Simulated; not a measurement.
Input (HF/def2-QZVPP):
A basis named .json is the Basis Set Exchange file of that set.

Input:
```yaml
crystal:
  periodic: [false, false, false]
  atoms:
    - {symbol: O, position_ang: [-1.15161499, -0.07022744, 0.13970715]}
    - {symbol: H, position_ang: [-0.08967288, -0.05079669, -0.00592283]}
    - {symbol: H, position_ang: [-1.49646346, 0.62980952, 0.72351125]}
    - {symbol: H, position_ang: [-1.54047564, -0.93729943, 0.35255106]}
    - {symbol: O, position_ang: [1.31227691, 0.15945957, -0.17069134]}
    - {symbol: H, position_ang: [1.84131658, -0.35557039, -0.82226602]}
basis:
  gaussian:
    orbitals: def2-QZVPP.json
hamiltonian:
  xc: hf
total_charge: 1
magnetization: {spin_polarized: true, initial_magnetization: 1}
```

Output:

```
Functional definition: HF
integrals: 0.07 GiB planned
718 factors; their error is unknown
mean field: 0.75 GiB planned
mean field evaluation 1: about -4126.2947 eV, gradient 3.9e1 eV
mean field evaluation 2: about -4129.5296 eV, gradient 2.1e1 eV
mean field evaluation 4: about -4130.7162 eV, gradient 8.2e-1 eV
mean field evaluation 8: about -4130.7201 eV, gradient 1.2e-1 eV
mean field evaluation 16: about -4126.3146 eV, gradient 3.8e1 eV
mean field evaluation 32: about -4130.1896 eV, gradient 4.5e-1 eV
mean field evaluation 64: about -4130.7196 eV, gradient 2.6e-1 eV
mean field -4130.73818414 eV, -151.8018283521 hartree, gradient 1.6e-5 eV, S^2 0.757544; 2 other end points of the search recorded, 0 dependent functions left out
reference -4130.73818414 eV, -151.8018283521 hartree; 10, 9 occupied and 224, 225 virtual orbitals, 718 factors
Total energy: -4130.73818414 eV, -151.8018283521 hartree
```

It need not be the lowest isomer of its formula.
